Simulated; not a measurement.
Exchange energies: the exact (Fock) value of the Kohn-Sham orbitals and density-functional approximations, in hartree. Species: Cr+ [Ar] 3d5; Bh [Rn] 5f14 6d5 7s2; He [He]; Mg9+ [He] 2s1. All-electron calculation, non-relativistic Kohn-Sham, exchange-only LDA, spin-polarised, spherical densities, point nucleus. Program: a radial shooting solver on a logarithmic mesh with Libxc functionals. Every spin shell is full or empty, so the densities are truly spherical. Functionals are evaluated on that one density, not self-consistently.

| functional | Cr+ | Bh | He | Mg9+ |
|---|---|---|---|---|
| exact | -47.4221 | -552.857 | -0.986982 | -8.24945 |
| LDA | -44.337 | -534.48 | -0.85278 | -7.1586 |
| revPBE | -47.443 | -551.41 | -0.99425 | -8.2451 |
| PW91 | -47.513 | -553.05 | -0.98271 | -8.1638 |
| OPTX | -47.720 | -565.19 | -0.99091 | -8.2315 |
| B86b | -47.570 | -552.72 | -0.98930 | -8.2121 |
| G96 | -47.633 | -555.50 | -0.99344 | -8.2372 |
| APBE | -47.778 | -553.89 | -0.99590 | -8.2657 |
| TPSS | -47.568 | -550.13 | -0.99386 | -8.2781 |
| SCAN | -47.624 | -552.71 | -0.99407 | -8.2331 |
| r2SCAN | -47.498 | -551.49 | -0.99407 | -8.2287 |
| MS2 | -47.432 | -549.08 | -0.99636 | -8.2793 |
| TASK | -46.147 | -543.90 | -0.99407 | -8.1005 |

Time and hardware: 4 timed runs behind this needed 0.05 to 0.29 s of wall time each, on one thread (processor not recorded).
